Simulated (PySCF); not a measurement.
## Ra⁺: excitation energy

Ra⁺ [Rn] 7s1 (2S) → Ra⁺ [Rn] 6d1 (2D), as a difference of total energies. Computed with PySCF 2.14 in ANO-RCC-VTZP (9s8p5d3f2g, 97 functions), with scalar relativity by spin-free X2C-1e. Correlated levels: valence and next inner shell: [Xe] 4f14 5d10 frozen. The calculations carry no spin-orbit coupling.

```tsv
method	excitation energy (eV)
UHF	1.706
LDA	1.702
PBE	1.532
PBE0	1.529
r2SCAN	1.407
MP2 (valence and next inner shell)	1.777
SCS-MP2 (valence and next inner shell)	1.741
```

How much does correlation contribute at MP2 (valence and next inner shell)?

1.777 − (1.706) = 0.071 eV, measured against UHF.

Errors of the correlated levels include the incompleteness of this basis and the frozen core.

For comparison: 1.622 eV (measured; NIST levels, between the centres of gravity of the two terms).
